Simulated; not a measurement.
Reactions of `O[SiH]([SiH3])CCl`.

Calculated with an electronic-structure code (gas phase, PBE0-D4/def2-TZVP geometries, no zero-point term in ΔE). CBS: MP2 limit from def2 TZ/QZ plus the TZ coupled-cluster correction, frozen cores. This one scheme is used for every species. DFT in def2-TZVPP. B3LYP here is the variant with VWN-RPA as its local correlation; programs differ in this. For Br, Ge outer-core shells are correlated without core-valence functions, which leaves a few kJ/mol of doubt a bond. Scalar relativity is left out up to krypton. Each species was taken in one conformer, which may not be the lowest.

| reaction | r2SCAN-D4 (eV) | PBE0-D4 (eV) | CCSD/CBS(def2) (eV) | B3LYP-D4 (eV) | CCSD(T)/CBS(def2) (eV) |
| --- | --- | --- | --- | --- | --- |
| `O[SiH]([SiH3])CCl` + HBr → `ClCBr` + `O[SiH2][SiH3]` | 0.72 | 0.72 | 0.74 | 0.70 | 0.73 |
| `O[SiH]([SiH3])CCl` + `[OH][Al]([F])[F]` → `[F][Al]([F])[O][SiH3]` + `O[SiH2]CCl` | -1.08 | -0.96 | -1.21 | -1.14 | -1.16 |
| `O[SiH]([SiH3])CCl` + H₂ → `O[SiH2][SiH3]` + `CCl` | -0.15 | -0.18 | -0.22 | -0.18 | -0.16 |
| `O[SiH]([SiH3])CCl` + `NC(O)(O)F` → `OC(O)(F)N[SiH3]` + `O[SiH2]CCl` | -0.41 | -0.32 | -0.50 | -0.45 | -0.48 |
| `O[SiH]([SiH3])CCl` + PH₃ → `O[SiH]([SiH3])P` + `CCl` | -0.30 | -0.33 | -0.25 | -0.26 | -0.26 |
| `O[SiH]([SiH3])CCl` + `C[NH][GeH3]` → `C[N]([SiH3])[GeH3]` + `O[SiH2]CCl` | -0.54 | -0.47 | -0.64 | -0.59 | -0.63 |
| `O[SiH]([SiH3])CCl` + `[Cl][GeH2][Cl]` → `Cl[CH2][GeH]([Cl])[Cl]` + `O[SiH2][SiH3]` | 0.21 | 0.21 | 0.18 | 0.20 | 0.18 |
| `O[SiH]([SiH3])CCl` + `[OH][AlH2]` → `O[SiH]([SiH3])[O][AlH2]` + `CCl` | -1.32 | -1.27 | -1.37 | -1.37 | -1.33 |
| `O[SiH]([SiH3])CCl` + `NC[SiH2]S` → `NC[SiH2]S[SiH3]` + `O[SiH2]CCl` | -0.69 | -0.64 | -0.69 | -0.67 | -0.70 |
| `O[SiH]([SiH3])CCl` + `C[O][AlH][NH2]` → `C[O][Al]([NH2])[SiH3]` + `O[SiH2]CCl` | -0.14 | -0.14 | -0.15 | -0.12 | -0.15 |

Largest T1 diagnostic: 0.014, for `O[SiH]([SiH3])P`.

Wall-clock times of runs on species here (2 to 14 atoms): PBE0-D4/def2-TZVPP single point (23 runs), 0.05 to 20 s each on 2 to 4 threads, plus one NVIDIA H100 GPU for one of the runs; CCSD(T)/def2-TZVPP single point (23 runs), 0.1 s to 8.2 min each on 2 to 4 threads, plus one NVIDIA H100 GPU for 4 of the runs. They ran on various AMD EPYC and Arm Neoverse processors (where recorded). Some hosts and some GPUs were shared with other jobs. The program was a development build.
